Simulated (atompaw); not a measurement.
## Plane-wave convergence, PAW (atompaw) potential for Be (Z = 4)

| Property | Result |
| --- | --- |
| Element | Be (Z = 4) |
| Generator | atompaw 4.2.0.5 |
| Type | PAW |
| Functional | PBEsol |
| Relativity | scalar-relativistic |
| Frozen core | none |
| Valence charge | 4 |
| Reference configuration | 1s2 2s2 2p0 |
| Partial waves | 1s (bound): rc 0.40 bohr; 2s (bound): rc 0.85 bohr; 2p (bound, empty): rc 3.00 bohr; 2p channel at 0.35 Ry: rc 3.00 bohr; 3d channel at 0.3 Ry: rc 3.00 bohr; 3d channel at 2.95 Ry: rc 3.00 bohr |
| Local potential | troulliermartins scheme with l = 3 at 0 Ry, radius 2.85 bohr |
| Core correction | none |
| Augmentation charge | besselshape compensation charge, radius 2.80 bohr; PAW radius 3.00 bohr; waves and projectors: custom rrkj gramschmidtortho |

The pseudo-atom Hamiltonian at the reference potential is diagonalised in spherical Bessel functions j_l(qr) that vanish at 20 bohr, with q² up to the cutoff. All-electron valence levels (Ry): 1s -7.7508, 2s -0.4074, 2p -0.1447.

How do the lowest levels (Ry) of each channel move with the cutoff, and are there ghosts?

```csv
cutoff (Ry),s #1,s #2,p #1,d #1,f #1,Σ f·Δε (mRy)
8,-4.3978,-0.1881,-0.1446,0.0659,0.1136,7144.5
25,-5.8720,-0.2522,-0.1447,0.0659,0.1136,4068.0
50,-6.3955,-0.2998,-0.1447,0.0659,0.1136,2925.7
100,-7.2498,-0.3963,-0.1447,0.0659,0.1136,1024.0
180,-7.6874,-0.4072,-0.1447,0.0659,0.1136,127.0
400,-7.7507,-0.4074,-0.1447,0.0659,0.1136,0.0
```

Result: no extra level below or beside the all-electron valence levels (s, p, d, f tested); 10 mRy is reached at 300 Ry and 1 mRy at over 300 Ry.

Time and hardware: the atompaw run behind this took 0.54 s of wall time on one thread (processor not recorded).
